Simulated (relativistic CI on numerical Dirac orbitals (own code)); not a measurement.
# Sensitivity of the levels of Ds⁵⁶⁺ to α and to the nuclear radius

Method of calculation: Dirac-Coulomb-Breit CI, separate exchange-only KLI orbitals for each configuration, derivatives by finite differences, unscaled Slater integrals, QED left out (own radial code, finite nucleus).

Configurations in the expansion (outside the closed core [Ar] 3d10 4p6 4d10): 4s²4f⁸, 4s4f⁹, 4f¹⁰. Levels of other configurations are missing.

With x = (α/α₀)² − 1 an excitation energy changes as ω = ω₀ + qx; K = 2q/ω₀ is the relative enhancement. Terms are leading LS components, so labels can repeat. The field-shift factor is F = δν/δ⟨r²⟩ for the transition from the lowest level.

Lowest level 4s²4f⁸ ⁵G6.

| Level | ω₀ (cm⁻¹) | q (cm⁻¹) | K | F (GHz/fm²) |
| --- | --- | --- | --- | --- |
| 4s²4f⁸ ³F4 | 16423 | -545.1 | -0.0664 | 0.568 |
| 4s²4f⁸ ³P2 | 75744 | 12120 | 0.32 | 7.63 |
| 4s²4f⁸ ³P0 | 162810 | 51980 | 0.639 | 23.6 |
| 4s²4f⁸ ⁷F5 | 247357 | 281700 | 2.28 | 92.5 |
| 4s²4f⁸ ⁷F6 | 250565 | 267800 | 2.14 | 89.2 |
| 4s²4f⁸ ⁵D3 | 265859 | 282800 | 2.13 | 93.7 |
| 4s²4f⁸ ⁵D4 | 288651 | 267800 | 1.86 | 91.4 |
| 4s²4f⁸ ³M10 | 290456 | 251700 | 1.73 | 89.2 |
| 4s²4f⁸ ³I7 | 300417 | 260700 | 1.74 | 91.1 |
| 4s²4f⁸ ⁵D1 | 302343 | 294000 | 1.94 | 98.9 |
| 4s²4f⁸ ³K8 | 320227 | 260200 | 1.63 | 92.7 |
| 4s²4f⁸ ³G5 | 327059 | 267500 | 1.64 | 94.3 |
| 4s²4f⁸ ³L9 | 329428 | 256900 | 1.56 | 92.8 |

At this charge energies of transitions that change n are usually good to better than 1 %, and those within a shell (Δn = 0) to a few per cent.
